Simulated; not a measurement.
Species: Fe(P5)2, charge 0, multiplicity 1, gas phase. Level: PBE-D3(BJ)/def2-SVPD // PBE-D3(BJ)/def2-SVP. The multiplicity was assumed; other spin states weren't computed. The geometry has D5h symmetry (within 0.05 Å) and had no frequency check at the DFT level, so a distortion to lower symmetry isn't ruled out. 1 Ha = 27.2114 eV.

```tsv
state (all at the geometry of the parent)	total energy (Ha)
parent, N electrons	-4674.59528
N − 1 electrons	-4674.31687
N + 1 electrons	-4674.66976
```

Question: Work out the vertical ionisation energy, the vertical electron affinity, and from them the chemical potential μ = −(IE + EA)/2, the hardness η = IE − EA and the electrophilicity μ²/(2η).

Answer: IE = E(N − 1) − E(N) = 0.27841 Ha = 7.58 eV. EA = E(N) − E(N + 1) = 0.07448 Ha = 2.03 eV. Both are measured against an electron at rest far away. Fundamental gap IE − EA = 5.55 eV. μ = −(7.58 + 2.03)/2 = -4.80 eV. η = 5.55 eV. μ²/(2η) = 2.08 eV.
